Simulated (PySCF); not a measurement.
Geometries of 2 isomers of C2H9AsSi, from PySCF, PBE0-D3(BJ)/def2-SVP geometry optimisation, gas phase. One conformer each, no zero-point energy, no frequencies.

Question: Which is lower in electronic energy at this level?
A.
```xyz
13
angstrom
C      1.764   -0.286    0.691
As     0.514    1.234    0.707
C     -0.736    0.580   -0.683
Si    -1.871   -0.803   -0.098
H      1.332   -1.115    1.269
H      2.702    0.019    1.178
H      1.983   -0.633   -0.329
H      1.340    2.096   -0.248
H     -1.364    1.436   -0.979
H     -0.179    0.254   -1.576
H     -1.080   -2.014    0.285
H     -2.656   -0.360    1.095
H     -2.824   -1.192   -1.183
```
B.
```xyz
13
angstrom
As     0.117    0.132    1.125
C      1.785    0.087    0.066
H      2.369    0.989    0.302
H      1.595    0.054   -1.016
H      2.379   -0.791    0.359
C     -0.785    1.583    0.131
H     -1.844    1.621    0.423
H     -0.715    1.453   -0.960
H     -0.317    2.538    0.409
Si    -0.957   -1.637   -0.021
H     -0.366   -2.949    0.388
H     -0.817   -1.492   -1.507
H     -2.413   -1.640    0.324
```

Answer: B. That is AsMe2(SiH3) (`C[As](C)[SiH3]`), 7.6 kcal/mol below the other.

| SMILES | atoms numbered as above | E (Eh) | relative (kcal/mol) | relative (kJ/mol) | dipole (D) |
| --- | --- | --- | --- | --- | --- |
| C[As](C)[SiH3] | – | -2606.08444 | 0.0 | 0.0 | 1.15 |
| C[AsH]C[SiH3] | [CH3:1][AsH:2][CH2:3][SiH3:4] | -2606.07231 | 7.6 | 31.9 | 1.15 |

Timing: of two timed runs behind this (PBE0-D3(BJ)/def2-SVP geometry optimisation; inputs of 13 atoms), the shorter took 29 s of wall time and the longer 45 s, on one thread of Arm Neoverse N1 or Arm Neoverse V2. The hosts were shared with other jobs, which can slow a run.
